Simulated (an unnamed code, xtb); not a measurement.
One start relaxed at several levels (xtb for GFN2-xTB, else the unnamed code in def2-SVP; the unnamed code runs restricted): D3 (intended: SMILES C[Si]1(C)O[Si](C)(C)O[Si](C)(C)O1), reference geometry (rough xTB geometry).

```xyz
30

C      0.8856    -2.8165    -0.8909
Si     1.1945    -1.2346     0.1082
C      2.8089    -1.2366     1.0981
O      1.2248     0.0337    -0.9199
Si     0.1665     1.2563    -1.1643
C     -0.6986     0.9845    -2.8296
C      1.1073     2.8928    -1.0150
O     -0.9547     1.1945     0.0205
Si    -1.2602     0.0744     1.1708
C     -2.8850    -0.8034     0.7398
C     -1.2574     0.9425     2.8534
O     -0.0513    -1.0241     1.1463
H      0.8211    -3.6805    -0.2385
H      1.6936    -2.9926    -1.5924
H     -0.0393    -2.7591    -1.4574
H      2.9453    -0.3149     1.6548
H      2.8239    -2.0582     1.8055
H      3.6604    -1.3546     0.4365
H     -1.2081     0.0258    -2.8626
H      0.0148     1.0083    -3.6464
H     -1.4367     1.7580    -3.0135
H      1.8832     2.9590    -1.7695
H      0.4378     3.7343    -1.1544
H      1.5785     2.9999    -0.0425
H     -3.7092    -0.0984     0.7134
H     -2.8339    -1.2897    -0.2299
H     -3.1233    -1.5617     1.4780
H     -2.0341     1.6982     2.8936
H     -1.4458     0.2333     3.6520
H     -0.3085     1.4295     3.0561
```
Charge 0, spin multiplicity 1.

PBE started from a stationary point reached with GFN2-xTB; B3LYP (VWN5) started from a stationary point reached with GFN2-xTB. Bonds are judged by distance (1.2 times the sum of covalent radii, 1.32 for bridging hydrogen, 1.5 where pieces are held stiffly; atoms across a flat four-ring of two O, N, S or halogen bridges, and doubly bridged s-block atoms, are not joined).

```
level         first stationary point  lowering from it (kcal/mol)  final structure  point group  C–Si bonds (Å)  O–Si bonds (Å)   C–H bonds (Å)  lowest mode (cm⁻¹)  rough cost (core-s, shared machine)
------------  ----------------------  ---------------------------  ---------------  -----------  --------------  --------------  --------------  ------------------  -----------------------------------
GFN2-xTB                     minimum                          0.0       same bonds          D3h           1.895           1.633  1.085 to 1.086                  26                                    -
PBE                          minimum                          0.0       same bonds          D3h  1.875 to 1.876           1.687           1.109                  21      2000 (from a pre-relaxed start)
B3LYP (VWN5)                 minimum                          0.0       same bonds          D3h               ?               ?               ?                  33      6000 (from a pre-relaxed start)
```

**Question.** Estimate the withheld B3LYP (VWN5) entries.

**Answer.** 
- B3LYP (VWN5), C–Si bonds (Å): 1.871
- B3LYP (VWN5), O–Si bonds (Å): 1.676
- B3LYP (VWN5), C–H bonds (Å): 1.102 to 1.103
